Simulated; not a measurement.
Ideal-gas functions of CH3FSSi (`F[SiH]1CS1`) at 800 K and 1 bar, from a frequency run at PBE0-D4/def2-TZVP.

Molar mass 94.19 g/mol, point group C1 (symmetry number 1), electronic degeneracy 1, moments of inertia 51.127, 152.081, 172.36 u Å². Harmonic wavenumbers (cm⁻¹, unscaled): 225, 258, 525, 568, 631, 746, 799, 835, 939, 965, 1030, 1420, 2297, 3126, 3210.

Use S(trans) = R[1.5 ln M + 2.5 ln T − 1.1517]; rotational temperatures θ = 24.2544 K / I; S(rot) = R[ln(√π/σ · √(T³/θAθBθC)) + 1.5]; for each mode x = 1.438777 ν̃/T, S = R[x/(eˣ − 1) − ln(1 − e⁻ˣ)] and H = RT x/(eˣ − 1); 1 cm⁻¹ = 0.0119627 kJ/mol; R = 8.31446 J/(mol·K).

**Question.** By hand: the entropy, in J/(mol·K).

**Answer.** Translation 186.1. Rotation: θ = 0.4744, 0.1595, 0.1407 K, giving 119.5. Vibration, mode by mode: 15.89, 14.77, 9.09, 8.49, 7.70, 6.47, 5.98, 5.67, 4.88, 4.70, 4.28, 2.46, 0.70, 0.20, 0.18, in all 91.5. Electronic 0.0. Sum 397.1 J/(mol·K).

**Question.** By hand: H − E and G − E in kJ/mol, counted from the electronic energy.

**Answer.** Zero-point energy ½ × 17574 × 0.0119627 = 105.1; thermal vibration 40.5; translation, rotation and pV give 4 RT = 26.6. H − E = 172.2 kJ/mol, and G − E = 172.2 − 800 × 397.1/1000 = -145.5 kJ/mol.

Vibration gives 23 % of the entropy. The sum counts one conformer and one mirror image; others add a mixing term.

Wall times of runs on this molecule (7 atoms): PBE0-D4/def2-TZVP relaxation, 41 s; PBE0-D4/def2-TZVP vibrational analysis, 1.7 min. They ran on 2 threads of Intel Xeon Platinum 8259CL. The hosts were shared with other jobs. The program was a development build.
